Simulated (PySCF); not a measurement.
How the electrostatic solvation energy scales with the dielectric constant

System: C3H5 (the 2-propenyl cation, CH2=C–CH3, not allyl), charge +1, singlet, geometry from GFN2-xTB (a state made from the parent by changing its charge). Level: PBE/def2-SVP run with PySCF. Sums are taken with unrounded values, so a last digit can differ.

IEF-PCM at a fixed geometry gives E(solvent) - E(gas) = -62.06 kcal/mol in methanol (ε = 32.613). Other solvents: tetrahydrofuran (ε = 7.4257), chloroform (ε = 4.7113), toluene (ε = 2.3741).

Question: Estimate the other solvents by scaling with f(ε) = 1 - 1/ε (Born, for a charge).

Answer: f = 0.9693 for methanol; each estimate is -62.06 × f(ε)/0.9693.
| solvent | f(ε) | estimate (kcal/mol) | IEF-PCM run (kcal/mol) |
|---|---|---|---|
| tetrahydrofuran | 0.8653 | -55.40 | -55.42 |
| chloroform | 0.7877 | -50.44 | -50.45 |
| toluene | 0.5788 | -37.06 | -37.06 |
A sphere with this energy has the Born radius q²f/(2|ΔE|) = 2.59 Å. Cavity and dispersion terms are in neither column.
